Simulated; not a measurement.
Reactions of CH$_{9}$AlSi$_{3}$, SMILES `[AlH2][SiH2][SiH]1C[SiH2]1`.

Computed with an electronic-structure code on PBE0-D4/def2-TZVP structures; ΔE is electronic, products minus reactants. CCSD(T)/CBS adds triple-zeta CCSD(T) − MP2 to the extrapolated MP2 energy (def2 sets, frozen cores). This one scheme is used for every species, atoms too. Functionals use def2-TZVPP. No spin–orbit coupling; open shells (•) take unrestricted orbitals. Spin–orbit coupling would lower the free atoms: a little for Al, C, Si. For Se outer-core shells are correlated without core-valence functions, so the limit isn't a true one: a few kJ/mol of doubt a bond, and 10 to 20 or more in all where bonds break to atoms. Scalar relativity is left out up to krypton. Each species was taken in one conformer, which may not be the lowest. Close contacts that the SMILES don't draw, and that count in the energies: H···Al 1.99 Å in `[AlH2][SiH2][SiH]1C[SiH2]1`; H···Si 1.63 Å in `O[SiH]1C[SiH2]1`.

| reaction | PBE0-D4 (eV) | CCSD(T)/CBS(def2) (eV) |
| --- | --- | --- |
| `[AlH2][SiH2][SiH]1C[SiH2]1` → `[AlH2][SiH]1C[SiH2]1` + `[SiH2]` | 2.57 | 2.34 |
| `[AlH2][SiH2][SiH]1C[SiH2]1` → Al• + C• + 9 H• + 3 Si• | 43.44 | 43.66 |
| `[AlH2][SiH2][SiH]1C[SiH2]1` + HCl → `Cl[SiH]1C[SiH2]1` + `[AlH2][SiH3]` | -0.38 | -0.50 |
| `[AlH2][SiH2][SiH]1C[SiH2]1` + H₂Se → `[SeH][SiH]1C[SiH2]1` + `[AlH2][SiH3]` | -0.15 | -0.27 |
| `[AlH2][SiH2][SiH]1C[SiH2]1` + CH₃NH₂ → `NC[SiH2][AlH2]` + `C1[SiH2][SiH2]1` | 0.75 | 0.62 |
| `[AlH2][SiH2][SiH]1C[SiH2]1` + H₂ → `C1[SiH2][SiH2]1` + `[AlH2][SiH3]` | 0.35 | 0.23 |
| `[AlH2][SiH2][SiH]1C[SiH2]1` + PH₃ → `[AlH2][SiH2]P` + `C1[SiH2][SiH2]1` | 0.27 | 0.20 |
| `[AlH2][SiH2][SiH]1C[SiH2]1` + CH₃NH₂ → `CN[SiH2][AlH2]` + `C1[SiH2][SiH2]1` | 0.28 | 0.12 |
| `[AlH2][SiH2][SiH]1C[SiH2]1` + H₂O → `O[SiH]1C[SiH2]1` + `[AlH2][SiH3]` | 0.01 | -0.15 |
| `[AlH2][SiH2][SiH]1C[SiH2]1` + NH₃ → `N[SiH]1C[SiH2]1` + `[AlH2][SiH3]` | 0.17 | 0.03 |

Largest T1 diagnostic: 0.018, for Al•.

Wall-clock times of runs on species here (2 to 14 atoms): PBE0-D4/def2-TZVPP single point (19 runs), 0.05 to 9 s each on 2 to 4 threads; PBE0-D4/def2-TZVP relaxation (19 runs), 0.15 to 55 s each on 2 to 4 threads; PBE0-D4/def2-TZVP vibrational analysis (15 runs), 0.15 s to 6.6 min each on 2 threads; CCSD(T)/def2-TZVPP single point (19 runs), 0.1 s to 8.1 min each on 2 to 4 threads. They ran on various AMD EPYC, Arm Neoverse and Intel Xeon processors (where recorded). Some hosts were shared with other jobs. The program was a development build.
